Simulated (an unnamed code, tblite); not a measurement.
Cost and result up the ladder for In4Sb5H16⁺, a cluster cut from zinc blende InSb (hydrogen-capped) (25 atoms). Total charge 1; singlet. Geometry: r2SCAN-D4/def2-SVP.

```xyz
25

Sb   -3.070    0.186   -0.529
Sb   -0.048    2.643    1.654
Sb   -0.202   -1.694    2.186
Sb    0.090   -2.268   -2.139
Sb    3.114    0.187    0.043
In   -1.968    0.575    2.072
In   -1.781   -0.235   -3.133
In    2.105    2.920   -0.324
In    1.757   -2.318    0.174
H    -4.169    1.475   -0.667
H    -4.240   -1.018   -0.264
H    -1.008    4.044    1.612
H     0.573    2.899    3.215
H    -1.143   -3.081    2.456
H     0.576   -1.682    3.695
H    -0.684   -3.779   -2.078
H     1.169   -2.671   -3.388
H     4.139    0.130    1.397
H     4.326   -0.104   -1.111
H    -3.039    0.715    3.404
H    -2.925   -1.100   -4.061
H    -0.793    1.151   -3.308
H     3.266    3.924    0.426
H     1.278    2.835   -1.820
H     2.678   -3.731    0.487
```

The unnamed code on 2 threads of AMD EPYC 7R13 on a shared host and a share (18 GiB) of an NVIDIA H100 80GB HBM3; xTB runs through tblite. Times are rough, summed over both states, and most runs start from the orbitals of an earlier one. PBE0-D4/def2-TZVP serves as the yardstick here, not as an exact answer. The other state is a triplet.

In the def2 sets In, Sb take a core potential; there is no spin–orbit coupling. The xTB rows come from tblite. Single mean-field runs in def2-TZVP are fitted with def2-universal-jkfit. HOMO above LUMO, or a gap near zero within one spin, warns that the state may not be the lowest or that an electron is smeared out.

xTB has no spin-polarisation term.

| level | functions | wall time | vertical triplet (eV) | difference from PBE0-D4/def2-TZVP (eV) | remarks |
| --- | --- | --- | --- | --- | --- |
| GFN1-xTB | 113 | – | 2.75 | -1.42 | – |
| GFN2-xTB | 97 | – | 2.73 | -1.44 | – |
| PBE0-D4/def2-TZVP (with forces) | 546 | 37 s | 4.17 | 0.00 | – |
| PBE-D4/def2-TZVP (with forces) | 546 | 41 s | 3.70 | -0.47 | gap within one spin near zero (triplet) |
